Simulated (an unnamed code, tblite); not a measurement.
Removing and adding an electron: GeCl(vinyl)3 (C₆H₉ClGe). Total charge 0; singlet. Geometry: B3LYP-D4/def2-SVP. The unnamed code, gas phase; energy differences of separate SCF runs; the oxidised species was run as a doublet alone; the reduced species was run as a doublet alone.

Cartesian coordinates in Å:
```
Ge 0.0070 -0.0008 0.0002
Cl -1.8599 1.1462 0.1744
C 0.6987 0.3026 -1.7948
C 0.0968 1.0711 -2.7079
H 1.6425 -0.1984 -2.0495
H -0.8452 1.5862 -2.4921
H 0.5194 1.2171 -3.7086
C -0.4438 -1.8726 0.2937
C -1.6809 -2.3135 0.5419
H 0.3856 -2.5912 0.2472
H -2.5334 -1.6282 0.5964
H -1.8936 -3.3769 0.7013
C 1.2215 0.6722 1.3656
C 0.9115 1.6450 2.2282
H 2.2165 0.2090 1.4103
H -0.0685 2.1336 2.2130
H 1.6259 1.9987 2.9806
```

The xTB rows come from tblite.

Q: Estimate orbital energies and vertical ionisation energies and electron affinities at: GFN1-xTB; GFN2-xTB; PBE0-D4/def2-SVP; PBE0-D4/def2-TZVP; r2SCAN0-D4/def2-TZVP.

A: 
```csv
level,−HOMO (eV),vertical IE (eV),−LUMO (eV),vertical EA (eV),HOMO–LUMO gap (eV),IE − EA (eV),remarks
GFN1-xTB,11.75,14.00,7.21,4.83,4.55,9.17,–
GFN2-xTB,10.86,13.13,6.51,4.09,4.34,9.04,–
PBE0-D4/def2-SVP,7.83,–,0.50,-1.07,7.33,–,HOMO above zero (-1 doublet)
PBE0-D4/def2-TZVP,7.89,9.52,0.69,–,7.20,–,–
r2SCAN0-D4/def2-TZVP,8.03,9.57,0.59,–,7.44,–,–
```

Run but left out: PBE-D4/def2-TZVP (charge +1 doublet: an occupied level 0.04 eV above an empty one); PBE-D4/def2-SVP (charge -1 doublet: an occupied level 0.16 eV above an empty one).   A HOMO above zero means that the electron is unbound at that level or that self-interaction error raises the level; the energy of removing that electron tells which. Raw xTB energy differences between charge states are shifted by several eV; the methods need an empirical correction for them. Sets without diffuse functions give affinities that are too small. A negative affinity means that the extra electron isn't bound; its size then hangs on the basis.

Wall times with 17 atoms in the input: PBE0-D4/def2-SVP single point in the unnamed code (2 runs), 8.5 to 28 s each on 4 threads; PBE0-D4/def2-TZVP single point in the unnamed code (2 runs), 26 s to 2 min each on 4 threads; r2SCAN0-D4/def2-TZVP single point in the unnamed code (2 runs), 31 s to 2.1 min each on 4 threads. They ran on Intel Xeon at 2.5 GHz. The hosts were shared, so the times are rough. The unnamed code was a development build.
